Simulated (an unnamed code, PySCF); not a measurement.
Gas-phase reaction R1 → P1 + P2, each structure at its B3LYP-D3(BJ)/def2-SVP stationary point, reached from a drawn start (curvature not checked).
R1, H7NO4Si (SMILES N.O[Si](O)(O)O) (charge 0, multiplicity 1):
```xyz
13

O      0.0667    -0.5867    -1.2066
Si    -0.8780    -0.6703     0.1195
O     -0.6423     0.7442     0.9806
O     -2.4438    -0.9182    -0.3659
O     -0.5513    -1.8679     1.2182
H      0.8580     0.0130    -1.1081
H     -0.9295     0.6931     1.9005
H     -2.6342    -0.5875    -1.2518
H     -0.9367    -2.7270     1.0104
N      1.9236     1.2701    -0.4824
H      1.2593     1.5240     0.2557
H      2.8009     1.0078    -0.0315
H      2.1073     2.1056    -1.0386
```
P1: H4O4Si (SMILES O[Si](O)(O)O), charge 0, multiplicity 1.
P2, NH3 (SMILES N) (charge 0, multiplicity 1, Z-matrix in Å and degrees):
```
N
H 1 1.0226
H 1 1.0226 2 105.12
H 1 1.0226 2 105.12 3 -110.67
```

```tsv
level	reaction energy (eV)	minus MP2/CBS(aug-cc-pV(T+d)Z, aug-cc-pV(Q+d)Z) + ΔCCSD(T)/aug-cc-pV(D+d)Z
HF/aug-cc-pV(D+d)Z	0.194	-0.218
HF/aug-cc-pV(T+d)Z	0.159	-0.253
HF/aug-cc-pV(Q+d)Z	0.152	-0.260
PBE-D4/def2-TZVPPD	0.488	0.076
BLYP/def2-TZVPPD	0.316	-0.096
BLYP-D3(BJ)/def2-TZVPPD	0.438	0.026
r2SCAN-D4/def2-TZVPPD	0.448	0.037
B3LYP/def2-TZVPPD	0.339	-0.073
B3LYP-D3(BJ)/def2-TZVPPD	0.440	0.028
PBE0/def2-TZVPPD	0.398	-0.014
PBE0-D3(BJ)/def2-TZVPPD	0.455	0.043
PBE0-D4/def2-TZVPPD	0.458	0.047
MP2/aug-cc-pV(D+d)Z	0.460	0.048
MP2/aug-cc-pV(T+d)Z	0.437	0.025
MP2/aug-cc-pV(Q+d)Z	0.427	0.015
MP2/CBS(aug-cc-pV(T+d)Z, aug-cc-pV(Q+d)Z)	0.425	0.013
SCS-MP2/aug-cc-pV(T+d)Z	0.376	-0.036
CCSD/aug-cc-pV(D+d)Z	0.405	-0.007
CCSD(T)/aug-cc-pV(D+d)Z	0.447	0.035
MP2/CBS(aug-cc-pV(T+d)Z, aug-cc-pV(Q+d)Z) + ΔCCSD(T)/aug-cc-pV(D+d)Z	0.412	0.000
```

 The comparison column counts from a level with limits of its own.

P less R. No zero-point or thermal terms. One arrangement of each flexible species, with no search for the lowest. No counterpoise correction.

Frozen-core correlation throughout. CBS: X⁻³ extrapolation of the correlation energy, Hartree–Fock from the larger set.

Codes used: the unnamed code with Gaussian orbitals; PySCF for the D3/D4 terms. All values are computed, each at the level named.
